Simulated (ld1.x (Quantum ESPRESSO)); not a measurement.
**ytterbium PAW: all-electron and pseudo phase curves**

ld1.x (Quantum ESPRESSO) 7.5 input, shortened:

```
&input
   title='Yb', zed=70., rel=1, dft='PBESOL', iswitch=3,
   config='[Xe] 4f13 5d0 6s0 6p0'
 /
 &inputp
   pseudotype=3, lpaw=.true., tm=.true., lloc=-1, rcloc=1.25,
   nlcc=.true., new_core_ps=.true., rcore=0.75,
   which_augfun='PSQ', rmatch_augfun_nc=.true.
 /
8
5S  1  0   2.00   0.00  1.50  1.65  0.0
6S  2  0   0.00   0.00  1.50  1.65  0.0
5P  2  1   6.00   0.00  2.15  2.30  0.0
6P  3  1   0.00   0.00  2.15  2.30  0.0
4D  3  2  10.00   0.00  0.90  1.05  0.0
5D  4  2   0.00   0.00  0.90  1.05  0.0
4F  4  3  13.00   0.00  1.10  1.30  0.0
4F  4  3   0.00   0.50  1.10  1.30  0.0
 &test
   configts(1)='4d10 4f13 5s2 5p6 5d0 6s0 6p0'
 /
```

The phase is arctan(r·u′/u) with u = r·R(r), unwrapped; energies in Ry, scanned from -18 to 5 Ry. A pole is an energy at which the radial function vanishes at the test radius. The pseudo phase is shifted by a multiple of π to meet the all-electron one at the reference energy, and phase errors are pseudo minus all-electron; the curves can meet again beyond the range given. Levels narrower than the energy grid can be missing from the lists of poles.

Task: For each channel, where are the poles, and over which energies does the pseudopotential scatter like the atom?

Result:

```json
{"channel": "s", "radius (bohr)": "2.51", "reference energy (Ry)": "-1.77", "poles, all-electron": "-6.22, 1.89", "poles, pseudo": "-6.22, 0.52, 2.02", "unbroken range about the reference energy with phases within 0.05 rad": "below 0.4", "phase error 1 Ry above the reference energy (rad)": "-0.003"}
{"channel": "p", "radius (bohr)": "2.51", "reference energy (Ry)": "-1.31", "poles, all-electron": "-3.96, 3.74", "poles, pseudo": "-5.50, -3.97, 2.16", "unbroken range about the reference energy with phases within 0.05 rad": "-4.3 to -0.6", "phase error 1 Ry above the reference energy (rad)": "-0.114"}
{"channel": "d", "radius (bohr)": "2.51", "reference energy (Ry)": "-1.84", "poles, all-electron": "-0.88", "poles, pseudo": "-0.88", "unbroken range about the reference energy with phases within 0.05 rad": "the whole range", "phase error 1 Ry above the reference energy (rad)": "+0.000"}
{"channel": "f", "radius (bohr)": "2.51", "reference energy (Ry)": "-2.65", "poles, all-electron": "-2.61, 2.78", "poles, pseudo": "-2.61, 2.78", "unbroken range about the reference energy with phases within 0.05 rad": "the whole range", "phase error 1 Ry above the reference energy (rad)": "+0.000"}
```

The ghost test of this file was not conclusive. Its overlap operator is not positive definite in a basis up to 400 Ry (lowest eigenvalue p -0.26), so the file is unfit for use: the generalised eigenproblem breaks down once the basis is large enough, and its test numbers describe a broken file.

Phases in the f channel:

| E (Ry) | all-electron | pseudo |
| --- | --- | --- |
| -18.00 | 1.475 | 1.475 |
| -17.52 | 1.473 | 1.473 |
| -17.04 | 1.472 | 1.472 |
| -16.56 | 1.470 | 1.470 |
| -16.08 | 1.469 | 1.469 |
| -15.60 | 1.467 | 1.467 |
| -15.12 | 1.466 | 1.466 |
| -14.64 | 1.464 | 1.464 |
| -14.16 | 1.462 | 1.462 |
| -13.68 | 1.460 | 1.460 |
| -13.20 | 1.458 | 1.458 |
| -12.72 | 1.455 | 1.455 |
| -12.24 | 1.453 | 1.453 |
| -11.76 | 1.450 | 1.450 |
| -11.28 | 1.448 | 1.448 |
| -10.80 | 1.445 | 1.445 |
| -10.32 | 1.442 | 1.442 |
| -9.84 | 1.438 | 1.438 |
| -9.36 | 1.435 | 1.435 |
| -8.88 | 1.431 | 1.431 |
| -8.40 | 1.426 | 1.426 |
| -7.92 | 1.421 | 1.421 |
| -7.44 | 1.416 | 1.416 |
| -6.96 | 1.410 | 1.410 |
| -6.48 | 1.403 | 1.403 |
| -6.00 | 1.396 | 1.396 |
| -5.52 | 1.387 | 1.387 |
| -5.04 | 1.377 | 1.377 |
| -4.56 | 1.364 | 1.364 |
| -4.08 | 1.349 | 1.349 |
| -3.60 | 1.328 | 1.328 |
| -3.12 | 1.292 | 1.292 |
| -2.64 | -1.424 | -1.424 |
| -2.16 | -1.851 | -1.851 |
| -1.68 | -1.913 | -1.913 |
| -1.20 | -1.995 | -1.995 |
| -0.72 | -2.136 | -2.136 |
| -0.24 | -2.445 | -2.445 |
| 0.24 | -3.216 | -3.216 |
| 0.72 | -4.047 | -4.047 |
| 1.20 | -4.393 | -4.393 |
| 1.68 | -4.548 | -4.548 |
| 2.16 | -4.636 | -4.636 |
| 2.64 | -4.697 | -4.697 |
| 3.12 | -4.746 | -4.747 |
| 3.60 | -4.791 | -4.792 |
| 4.08 | -4.839 | -4.839 |
| 4.56 | -4.897 | -4.898 |

Timing: the run behind this took 4.2 s on one thread (processor not recorded).
